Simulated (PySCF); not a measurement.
These compounds are isomers of formula C7H9ClO2.

A. SMILES O([C@]1(C=C)C[C@@H]1C(=O)Cl)C
B. SMILES C=C/C(C)=C(\OC)C(=O)Cl
C. SMILES C=C[C@@H]1C[C@@]1(OC)C(=O)Cl
D. `C=C[C@@]1(C(=O)Cl)C[C@@H]1OC`

Spectrum 1. $^{13}$C{$^{1}$H} NMR (computed): δ 176.0 (C), 151.1 (C), 150.1 (C), 142.2 (CH), 131.1 (CH2), 61.4 (CH3), 14.2 (CH3).

Spectrum 2. $^{13}$C{$^{1}$H} NMR (computed): δ 183.6 (C), 144.4 (CH), 124.2 (CH2), 75.8 (C), 57.2 (CH3), 41.3 (CH), 31.0 (CH2).

Spectrum 3. $^{13}$C{$^{1}$H} NMR (computed): δ 186.0 (C), 146.5 (CH), 113.5 (CH2), 84.4 (CH), 61.1 (CH3), 42.0 (C), 33.7 (CH2).

Spectrum 4. $^{13}$C{$^{1}$H} NMR (computed): δ 187.8 (C), 143.7 (CH), 125.2 (CH2), 72.3 (C), 58.9 (CH3), 47.6 (CH), 26.6 (CH2).

Non-relativistic, isolated molecule, one computed conformer, fast rotation and ring inversion assumed for equivalent nuclei. GFN2-xTB geometry; shieldings: GIAO PBE0/pcSseg-1; PySCF 2.14.

References, each an isolated molecule treated in the same way: TMS for $^{13}$C (σref 186.93). Shifts are as computed. Against solution values, carbons near 30 ppm lie about +3 ppm off and those near 130 ppm about +5 ppm; carbons on Cl a further +6 ppm. Of 1211 compounds with measured shifts, 218 miss one by over three times the rms of a fit or turn the order of signals round; such compounds aren't used in these exercises. Carbons bonded to Cl come out too deshielded.

**Question.** Match each spectrum to its structure.

**Answer.** 1–B, 2–A, 3–D, 4–C.

- Spectrum 1 (B): 7 $^{13}$C signals; δC 151.1 is an alkene carbon bearing oxygen; δC 150.1 is a β carbon of a C=C–C=O unit.
- Spectrum 2 (A): 7 $^{13}$C signals; δC 144.4 is an alkene CH; δC 124.2 is a terminal =CH2 carbon.
- Spectrum 3 (D): 7 $^{13}$C signals; δC 146.5 is an alkene CH; δC 113.5 is a terminal =CH2 carbon.
- Spectrum 4 (C): 7 $^{13}$C signals; δC 143.7 is an alkene CH; δC 125.2 is a terminal =CH2 carbon.

Time and hardware: 4 timed runs behind this (PBE0/pcSseg-1 NMR shielding; inputs of 19 atoms) needed 51 s to 2.3 min of wall time each, on one thread of Arm Neoverse N1 (where recorded). Some hosts were shared, so the times are rough.
